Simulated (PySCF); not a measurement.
**Spin-rotation constants: `C=CC(=O)OCCCC`, C$_{7}$H$_{12}$O$_{2}$**

Cartesian coordinates in Å; atom numbers follow the order of the lines, from 1:
```xyz
21

C     4.249    0.869    0.168
C     3.313   -0.006    0.506
C     2.024   -0.063   -0.218
O     1.718    0.635   -1.153
O     1.233   -1.012    0.303
C    -0.061   -1.167   -0.277
C    -1.045   -0.135    0.269
C    -2.447   -0.340   -0.297
C    -3.412    0.724    0.214
H     5.194    0.931    0.681
H     4.078    1.554   -0.646
H     3.427   -0.715    1.312
H     0.021   -1.069   -1.364
H    -0.372   -2.182   -0.019
H    -1.068   -0.209    1.358
H    -0.684    0.861    0.003
H    -2.812   -1.330   -0.014
H    -2.405   -0.299   -1.387
H    -3.073    1.715   -0.077
H    -4.406    0.567   -0.198
H    -3.480    0.690    1.299
```

Method used: GIAO B3LYP/pcSseg-1 magnetisability, rotational g tensor and spin-rotation constants, non-relativistic, gas phase in PySCF. Geometry: GFN2-xTB.

Task: Give the nuclear spin-rotation constants along the inertial axes (H = +C I·J) beside the isotropic shieldings.

Result: Rotational constants 4.5840, 0.6286, 0.6026 GHz. A star marks the isotopologue with that one atom substituted, in its own axes.
```
atom  isotope  Caa (kHz)  Cbb (kHz)  Ccc (kHz)  mean (kHz)  σ (ppm)
 H10       1H      0.260     -0.069     -0.041       0.050     25.8
 H11       1H     -0.420      0.018     -0.025      -0.142     25.0
 H12       1H     -0.461      0.014     -0.023      -0.157     25.6
 H13       1H     -0.422     -0.058      0.030      -0.150     27.0
 H14       1H     -0.402      0.025     -0.065      -0.147     28.1
 H15       1H     -0.489     -0.070      0.014      -0.182     30.5
 H16       1H     -0.375      0.013     -0.073      -0.145     29.8
 H17       1H     -0.398      0.004     -0.071      -0.155     30.7
 H18       1H     -0.492     -0.067      0.011      -0.183     30.6
 H19       1H     -0.428      0.006     -0.070      -0.164     30.8
 H20       1H      0.030     -0.070     -0.054      -0.032     30.5
 H21       1H     -0.508     -0.067      0.010      -0.188     30.8
  C1     13C*      1.796      0.206      0.166       0.723     42.5
  C2     13C*      1.673      0.208      0.178       0.687     44.3
  C3     13C*      2.291      0.226      0.177       0.898      8.3
  O4     17O*     -2.033     -0.294     -0.139      -0.822    -67.4
  O5     17O*     -1.260     -0.133     -0.134      -0.509    108.4
  C6     13C*      0.850      0.159      0.147       0.385    112.1
  C7     13C*      0.745      0.124      0.107       0.325    145.0
  C8     13C*      0.729      0.100      0.095       0.308    157.8
  C9     13C*      0.658      0.093      0.091       0.281    164.4
```
For the geometry as given, no vibrational averaging.

The PySCF run behind this (21 atoms in its input) took 35 s of wall time on one thread of Intel Xeon 6975P-C, with a peak memory of 1 GiB. The host was shared with other jobs.
